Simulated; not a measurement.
Basis sets compared for cis-Ni(H2O)2(acac)2 (C₁₀H₁₈NiO₆). The state is a triplet with charge 0. Geometry PBE-D4/def2-SVP. The program on 2 threads of AMD EPYC 7R13 on a shared host and a share (18 GiB) of an NVIDIA H100 80GB HBM3; times are rough, and most runs start from earlier orbitals.

Cartesian coordinates in Å:
```
Ni -0.7090 0.2851 0.7741
O -1.2463 -0.7309 2.7254
H -0.3779 -0.3319 2.9876
H -0.9830 -1.6027 2.3666
O -2.2476 1.6751 1.4764
H -2.4706 1.1028 2.2406
H -2.8237 1.3040 0.7671
O 0.2443 -1.4280 0.3709
C -0.0392 -2.1353 -0.6581
C 0.9856 -3.1947 -1.0121
C -1.2016 -2.0115 -1.4596
C -2.2783 -1.1236 -1.2217
C -3.4830 -1.1534 -2.1376
O -2.3312 -0.2776 -0.2629
H 0.6742 -3.8386 -1.8554
H 1.9443 -2.6971 -1.2684
H 1.1879 -3.8248 -0.1218
H -1.2927 -2.6895 -2.3192
H -3.4262 -1.9490 -2.9033
H -3.5762 -0.1699 -2.6443
H -4.4046 -1.2893 -1.5352
O 0.7144 0.8315 2.0580
C 1.8074 1.3943 1.6894
C 2.8523 1.5558 2.7727
C 2.0778 1.8644 0.3866
C 1.1941 1.8122 -0.7274
C 1.6389 2.4387 -2.0353
O 0.0298 1.2944 -0.7461
H 3.7762 2.0437 2.4117
H 2.4292 2.1523 3.6074
H 3.1068 0.5595 3.1904
H 3.0558 2.3366 0.2222
H 2.6968 2.7611 -2.0242
H 0.9988 3.3198 -2.2537
H 1.4762 1.7163 -2.8609
```

Single mean-field runs in def2-TZVP are fitted with def2-universal-jkfit. The order of the spin states hangs on the level: the singlet lies 0.29 eV below the triplet at PBE-D4/def2-TZVP, but 0.54 eV above it at PBE0-D4/def2-TZVP. The singlet is doubtful at PBE-D4/def2-TZVP (restricted singlet, unstable towards broken spin symmetry at other levels and untested here). The singlet is doubtful at PBE0-D4/def2-TZVP (restricted singlet, unstable towards broken spin symmetry at other levels and untested here).

Binding counts from free atoms (Ni triplet, O triplet, H doublet, C triplet) in the same basis, without a counterpoise term.

| level | functions | energy (Eh) | HOMO (eV) | LUMO (eV) | binding per atom (eV) | wall time |
| --- | --- | --- | --- | --- | --- | --- |
| PBE-D4/def2-SVP | 345 | -2349.7090 | -4.12 | -2.43 | 4.62 | 9 s |
| PBE0-D4/def2-SVP | 345 | -2349.7544 | -6.04 | -0.97 | 4.50 | 11 s |

Problem. Estimate the rows for PBE-D4/def2-TZVP (with forces), PBE0-D4/def2-TZVP.

Solution. 
| level | functions | energy (Eh) | HOMO (eV) | LUMO (eV) | binding per atom (eV) | wall time |
| --- | --- | --- | --- | --- | --- | --- |
| PBE-D4/def2-TZVP (with forces) | 649 | -2350.8711 | -4.39 | -2.81 | – | 11 s |
| PBE0-D4/def2-TZVP | 649 | -2350.8968 | -6.19 | -1.15 | 4.41 | 11 s |
